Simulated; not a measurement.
A geometry optimisation was started from the structure below. Ge2H6O2 (intended: SMILES [OH][GeH]([OH])[GeH3]), flat 2D drawing with 0.05 A of noise.

```xyz
10

O      0.4042    -1.7821     0.0378
Ge     0.4126     0.1829     0.0296
O      2.4786     0.3068    -0.0353
Ge    -1.6150     0.1806     0.0097
H      1.3366    -2.2890     0.0133
H      0.3329     1.8362     0.0337
H      2.8498     1.1484    -0.0090
H     -1.5472     1.6946    -0.0105
H     -1.5155    -1.4473    -0.0299
H     -3.1368     0.1689    -0.0394
```
Charge 0, spin multiplicity 1.

Task: Where does a relaxation with PBE/def2-TZVP, restricted take it?

Result: After 27 energy evaluations the energy has fallen by 183.1 kcal/mol and the intended bonds are there. The end point (C1): minimum.

Final geometry:
```xyz
10

O      0.8678    -1.8306    -0.2000
Ge     0.6553    -0.0414    -0.2818
O      1.5662     0.6752     1.1123
Ge    -1.7383     0.3053     0.0110
H      1.8040    -2.0587    -0.0654
H      1.3138     0.5250    -1.5828
H      2.2670     1.2667     0.7913
H     -2.0531     1.8135    -0.1236
H     -2.5215    -0.4697    -1.0727
H     -2.1610    -0.1854     1.4118
```

Another start of this set ends 1.34 kcal/mol lower at this level (same bonds; that end against this one: another conformation, Ge–Ge–O–H torsions 54/177° against 128/165°; C1). Bonds are judged by distance (1.2 times the sum of covalent radii, 1.32 for bridging hydrogen, 1.5 where pieces are held stiffly; atoms across a flat four-ring of two O, N, S or halogen bridges, and doubly bridged s-block atoms, are not joined).
